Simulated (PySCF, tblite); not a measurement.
Isomers of C6H9O (doublet state), one GFN2-xTB conformer each. Single-point energies are computed at B3LYP/pcH-1 (PySCF, gas phase, no added dispersion term), electronic only. GFN2-xTB treats the open shell by occupation alone, and not every SCF solution was tested for stability.

```json
{"SMILES": "[H]/[C]=C\\C(=O)C(C)C", "GFN2-xTB relative energy (kcal/mol)": "42.2"}
{"SMILES": "C=C[C@@H]([C]=O)CC", "GFN2-xTB relative energy (kcal/mol)": "32.1"}
{"SMILES": "C[C]1CC=C(C)O1", "GFN2-xTB relative energy (kcal/mol)": "0.0"}
{"SMILES": "C=C/C(C)=[C]\\OC", "GFN2-xTB relative energy (kcal/mol)": "48.6"}
{"SMILES": "C=CC(=O)[C](C)C", "GFN2-xTB relative energy (kcal/mol)": "16.8"}
{"SMILES": "C=[C]C(=O)C(C)C", "GFN2-xTB relative energy (kcal/mol)": "30.6"}
{"SMILES": "[CH2]OC=C1CCC1", "GFN2-xTB relative energy (kcal/mol)": "29.5"}
```

Conformers: `[H]/[C:1]=[CH:2]\[C:3](=[O:4])[CH:5]([CH3:6])[CH3:7]` (doublet state) with C1–C2–C3–O4 -176°, C2–C3–C5–C6 -158°; `[CH2:1]=[CH:2][C@@H:3]([C:4]=[O:5])[CH2:6][CH3:7]` (doublet state) with C1–C2–C3–C4 101°, C2–C3–C4–O5 -15°, C2–C3–C6–C7 65°; `[CH2:1]=[CH:2]/[C:3]([CH3:4])=[C:5]\[O:6][CH3:7]` (doublet state) with C1–C2–C3–C4 -2°, C3–C5–O6–C7 -28°; `[CH2:1]=[CH:2][C:3](=[O:4])[C:5]([CH3:6])[CH3:7]` (doublet state) with C1–C2–C3–O4 0°; `[CH2:1]=[C:2][C:3](=[O:4])[CH:5]([CH3:6])[CH3:7]` (doublet state) with C2–C3–C5–C6 154°; `[CH2:1][O:2][CH:3]=[C:4]1[CH2:5][CH2:6][CH2:7]1` (doublet state) with H–C1–O2–C3 -7° and -173°, C1–O2–C3–C4 -177°.

Problem. What does B3LYP/pcH-1 give for the same structures?

Solution. 
```json
{"SMILES": "C=CC(=O)[C](C)C", "B3LYP/pcH-1 E (Eh)": "-309.24734", "B3LYP/pcH-1 (kcal/mol)": "0.0", "GFN2-xTB (kcal/mol)": "16.8", "point group": "Cs"}
{"SMILES": "C[C]1CC=C(C)O1", "B3LYP/pcH-1 E (Eh)": "-309.23536", "B3LYP/pcH-1 (kcal/mol)": "7.5", "GFN2-xTB (kcal/mol)": "0.0", "point group": "C1"}
{"SMILES": "C=C[C@@H]([C]=O)CC", "B3LYP/pcH-1 E (Eh)": "-309.22618", "B3LYP/pcH-1 (kcal/mol)": "13.3", "GFN2-xTB (kcal/mol)": "32.1", "point group": "C1"}
{"SMILES": "C=[C]C(=O)C(C)C", "B3LYP/pcH-1 E (Eh)": "-309.21324", "B3LYP/pcH-1 (kcal/mol)": "21.4", "GFN2-xTB (kcal/mol)": "30.6", "point group": "C1"}
{"SMILES": "[H]/[C]=C\\C(=O)C(C)C", "B3LYP/pcH-1 E (Eh)": "-309.20437", "B3LYP/pcH-1 (kcal/mol)": "27.0", "GFN2-xTB (kcal/mol)": "42.2", "point group": "C1"}
{"SMILES": "[CH2]OC=C1CCC1", "B3LYP/pcH-1 E (Eh)": "-309.17657", "B3LYP/pcH-1 (kcal/mol)": "44.4", "GFN2-xTB (kcal/mol)": "29.5", "point group": "near Cs"}
{"SMILES": "C=C/C(C)=[C]\\OC", "B3LYP/pcH-1 E (Eh)": "-309.17282", "B3LYP/pcH-1 (kcal/mol)": "46.8", "GFN2-xTB (kcal/mol)": "48.6", "point group": "C1"}
```

GFN2-xTB puts C[C]1CC=C(C)O1 lowest instead; measured from each level's own lowest isomer, the values differ by up to 18.8 kcal/mol (C=C[C@@H]([C]=O)CC: 32.1 against 13.3). Neighbours under 5.0 kcal/mol apart ([CH2]OC=C1CCC1 and C=C/C(C)=[C]\OC) can change places with a better method, another conformer or zero-point energy.

Problem. What happens when harmonic zero-point energies from GFN2-xTB frequencies are added?

Solution. 
```json
{"SMILES": "C=CC(=O)[C](C)C", "ZPE (kcal/mol)": "81.3", "electronic (kcal/mol)": "0.0", "with ZPE (kcal/mol)": "0.0"}
{"SMILES": "C[C]1CC=C(C)O1", "ZPE (kcal/mol)": "82.3", "electronic (kcal/mol)": "7.5", "with ZPE (kcal/mol)": "8.5"}
{"SMILES": "C=C[C@@H]([C]=O)CC", "ZPE (kcal/mol)": "82.2", "electronic (kcal/mol)": "13.3", "with ZPE (kcal/mol)": "14.2"}
{"SMILES": "C=[C]C(=O)C(C)C", "ZPE (kcal/mol)": "81.0", "electronic (kcal/mol)": "21.4", "with ZPE (kcal/mol)": "21.1"}
{"SMILES": "[H]/[C]=C\\C(=O)C(C)C", "ZPE (kcal/mol)": "81.5", "electronic (kcal/mol)": "27.0", "with ZPE (kcal/mol)": "27.2"}
{"SMILES": "[CH2]OC=C1CCC1", "ZPE (kcal/mol)": "81.9", "electronic (kcal/mol)": "44.4", "with ZPE (kcal/mol)": "45.0"}
{"SMILES": "C=C/C(C)=[C]\\OC", "ZPE (kcal/mol)": "81.3", "electronic (kcal/mol)": "46.8", "with ZPE (kcal/mol)": "46.7"}
```

The zero-point energies span 1.3 kcal/mol. The order is unchanged.

Wall time of the runs with 16 atoms in the input: PySCF (7 runs), 52 s to 2.4 min each. They ran on one thread of various Arm Neoverse and Intel Xeon processors. Each time covers all that its run computed. The hosts were shared, so the times are rough.
